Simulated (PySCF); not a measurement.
Db: ionisation energy

Db [Rn] 5f14 6d3 7s2 [6d3/2^3, M_J = 3/2] → Db⁺ [Rn] 5f14 6d2 7s2 [6d3/2^2, M_J = 2], as a difference of total energies. All numbers are calculated (PySCF 2.14, the two-component X2C-1e Hamiltonian, in dyall-v3z). Correlated levels: [Xe] 4f14 5d10 5f14 frozen; the 292 highest virtual spinors dropped. "Screened" scales the spin-orbit matrix elements by Boettger's factors to mimic the two-electron term; Breit and QED terms are absent.

```tsv
method	ionisation energy (eV)
GHF (spin-free)	6.082
GMP2 (spin-free)	6.846
GHF (screened spin-orbit)	5.861
GMP2 (screened spin-orbit)	6.639
```

Task: How much does correlation contribute at GMP2 (screened spin-orbit)?

Result: 6.639 − (5.861) = 0.778 eV, measured against GHF (screened spin-orbit).

The spin-free rows relax to the high-spin LS determinant and lack the spin-orbit shift.

The labels give the starting determinants; with spin-orbit coupling the two ends relaxed to ⟨J²⟩ = 5.60, ⟨L²⟩ = 12.38, ⟨S²⟩ = 4.34 and ⟨J²⟩ = 6.31, ⟨L²⟩ = 11.83, ⟨S²⟩ = 2.53.

The determinant of Db and of Db⁺ mixes levels of different J (the jj label is only the starting occupation), so the difference between spin-free and spin-orbit rows is not the physical spin-orbit shift.

For comparison: 6.8 ± 0.5 eV (theoretical estimate listed by NIST; NIST Atomic Spectra Database, ionization energies).
